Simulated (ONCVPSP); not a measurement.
## Cutoff test, rubidium, ONCV

Rb, optimised norm-conserving Vanderbilt (ONCV), made with ONCVPSP 4.0.1 (PBEsol, fully relativistic). Core [Ar] 3d10, reference 4s2 4p6 4d0.5 5s0.5. Waves: 4s+5s: rc 2.25 bohr, ncon 4, nbas 8, qcut 5.5 1/bohr, 2 projectors; 4p: rc 1.80 bohr, ncon 3, nbas 6, qcut 4.7 1/bohr, 2 projectors, debl 3.7 Ha; 4d: rc 4.00 bohr, ncon 4, nbas 7, qcut 2.3 1/bohr, 1 projector. Local part: polynomial inside 1.75 bohr (lpopt 2, dvloc0 0 Ha). Core correction: Teter function, fcfact 3.25, rcfact 1.1.

Open shells are filled in proportion to 2j + 1.

**Question.** For each optimised wave give the share of its norm inside rc, the residual kinetic energy above qcut (Ha) and the cutoffs (Ha) for errors of 10, 1, 0.1 and 0.01 mHa per electron.

**Answer.**

| wave | norm inside rc | residual KE | 10 mHa | 1 mHa | 0.1 mHa | 0.01 mHa |
| --- | --- | --- | --- | --- | --- | --- |
| 4s | 0.923 | 1.2e-06 | 6.6 | 9.7 | 11.9 | 13.6 |
| 5s | 0.034 | 7.1e-07 | 1.8 | 7.6 | 10.7 | 12.9 |
| 4p j=3/2 | 0.601 | 2.3e-04 | 4.7 | 6.3 | 22.2 | 50.4 |
| p projector 2 j=3/2 | 0.124 | 3.8e-03 | 7.7 | 14.3 | 44.3 | 64.2 |
| 4p j=1/2 | 0.624 | 1.8e-04 | 4.9 | 6.6 | 19.7 | 49.0 |
| p projector 2 j=1/2 | 0.129 | 3.4e-03 | 7.6 | 14.0 | 44.3 | 64.6 |
| 4d j=5/2 | 0.144 | 9.6e-04 | 1.5 | 2.7 | 8.8 | 26.5 |
| 4d j=3/2 | 0.149 | 1.0e-03 | 1.5 | 2.7 | 8.8 | 19.1 |

The occupied waves need 9.7 Ha and 22 Ha for 1 and 0.1 mHa. Note: ghosts flagged at negative energy: s at -23.6 eV; GHOST(+) flagged for d3/2 at 17.0 eV. A true bound ghost makes a file unfit for plane-wave use. 2 of 4 tests not solved or not reliable.

Run time: the ONCVPSP run behind this took 8.4 s of wall time on one thread (processor not recorded).
